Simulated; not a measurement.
Values are calculated unless marked as measured or tabulated.
Species: the cobalt ion Co2+. Configuration: [Ne] 3s1 3p6 3d7 4d1 (not the ground configuration).

Code: a radial shooting solver on a logarithmic mesh with Libxc functionals. Model: non-relativistic Kohn-Sham, PBE, spin-unpolarised, spherical densities, point nucleus.

Energy parts (eV):
| part | energy |
|---|---|
| total | -37475.121 |
| kinetic | 37447.945 |
| electron-nucleus | -88564.384 |
| Hartree | 15211.867 |
| exchange-correlation | -1570.549 |

Orbitals (lengths in bohr, moments of r in powers of bohr; <r^-3> diverges for s and p1/2):
orbital	occ.	eigenvalue (eV)	<r^-3>
1s	2	-7552.383	-
2s	2	-916.3235	-
2p	6	-800.2094	528.6
3s	1	-131.6300	-
3p	6	-96.6337	67.83
3d	7	-38.7818	6.799
4s	0	-25.5199	-
4p	0	-18.6715	6.214
4d	1	-10.1211	0.4412
4f	0	-5.3494	0.01153

The highest occupied level is 4d at -10.121 eV. The configuration is held as typed, so some empty levels lie below it. Virial ratio -V/T = 2.00073. The electron density at the nucleus is 1.33e+04 e/bohr^3. The density falls to 0.001 e/bohr^3 at r = 4.43 bohr. Summed over all electrons, <r^2> = 31.36 bohr^2, which gives a Langevin (diamagnetic) susceptibility term of -24.8 x 10^-6 cm^3/mol.

Run time: the run behind this needed 0.08 s of wall time on one thread (processor not recorded).
